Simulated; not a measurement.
Results of a calculation; reference values are marked as such.
The dysprosium ion Dy6+, configuration [Kr] 4d10 4f8 5s2 5p4. Level of theory: Dirac Kohn-Sham, PBE, spin-unpolarised, spherical densities, finite nucleus; open shells fill j = l - 1/2 first; Fermi nuclear charge, rms radius 5.2218 fm (a radial shooting solver on a logarithmic mesh with Libxc functionals).

Normalised radial functions P(r) = r R(r) (large component), r in bohr:

r	4d3/2	5s1/2	5d5/2
0.0007593	0.0000	0.0398	0.0000
0.0008769	0.0000	0.0448	0.0000
0.001005	0.0000	0.0500	0.0000
0.00116	0.0000	0.0561	0.0000
0.00134	0.0000	0.0628	0.0000
0.001535	0.0001	0.0697	0.0000
0.001773	0.0001	0.0777	0.0000
0.002031	0.0001	0.0859	0.0000
0.002346	0.0002	0.0951	0.0000
0.002709	0.0002	0.1050	0.0000
0.003104	0.0003	0.1147	0.0001
0.003585	0.0005	0.1253	0.0001
0.00414	0.0007	0.1360	0.0001
0.004743	0.0010	0.1460	0.0002
0.005477	0.0014	0.1559	0.0003
0.006326	0.0020	0.1646	0.0005
0.007247	0.0028	0.1712	0.0007
0.00837	0.0041	0.1756	0.0011
0.009589	0.0058	0.1764	0.0016
0.01107	0.0083	0.1727	0.0024
0.01279	0.0120	0.1630	0.0035
0.01465	0.0169	0.1472	0.0050
0.01692	0.0241	0.1224	0.0073
0.01954	0.0343	0.0885	0.0106
0.02239	0.0475	0.0477	0.0149
0.02586	0.0666	-0.0041	0.0212
0.02986	0.0926	-0.0630	0.0299
0.03421	0.1250	-0.1222	0.0408
0.03951	0.1697	-0.1834	0.0560
0.04527	0.2232	-0.2335	0.0744
0.05228	0.2932	-0.2698	0.0986
0.06038	0.3770	-0.2795	0.1279
0.06917	0.4674	-0.2562	0.1596
0.07989	0.5704	-0.1919	0.1960
0.09226	0.6726	-0.0874	0.2323
0.1057	0.7566	0.0400	0.2622
0.1221	0.8154	0.1866	0.2831
0.1399	0.8243	0.3104	0.2859
0.1615	0.7640	0.3932	0.2633
0.1865	0.6156	0.3949	0.2084
0.2137	0.3884	0.3049	0.1246
0.2468	0.0642	0.1172	0.0059
0.285	-0.3184	-0.1318	-0.1318
0.3266	-0.6922	-0.3681	-0.2610
0.3771	-1.0476	-0.5485	-0.3728
0.4356	-1.3073	-0.5923	-0.4328
0.499	-1.4287	-0.4770	-0.4228
0.5763	-1.4148	-0.2013	-0.3331
0.6603	-1.2837	0.1523	-0.1787
0.7625	-1.0598	0.5433	0.0401
0.8806	-0.7991	0.8648	0.2862
1.009	-0.5618	1.0463	0.5122
1.165	-0.3512	1.0839	0.7112
1.346	-0.1969	0.9775	0.8391
1.542	-0.1019	0.7877	0.8776
1.78	-0.0443	0.5529	0.8298
2.056	-0.0164	0.3395	0.7086
2.356	-0.0055	0.1878	0.5546
2.721	-0.0014	0.0858	0.3819
3.117	-0.0003	0.0346	0.2374
3.6	0.0000	0.0108	0.1240
4.157	0.0000	0.0027	0.0547
4.763	0.0000	0.0006	0.0212
5.501	0.0000	0.0001	0.0063

4d3/2: eigenvalue -245.12 eV, 1 radial node at r = 0.253 bohr, <r> = 0.598 bohr, 90 % of the charge inside 0.898 bohr. 5s1/2: eigenvalue -126.76 eV, 4 radial nodes at r = 0.0256, 0.102, 0.265, 0.624 bohr, <r> = 1.22 bohr, 90 % of the charge inside 1.73 bohr. 5d5/2 (empty): eigenvalue -64.289 eV, 2 radial nodes at r = 0.248, 0.744 bohr, <r> = 1.72 bohr, 90 % of the charge inside 2.50 bohr.

Time and hardware: the run behind this took 0.17 s (wall time) on one thread (processor not recorded).
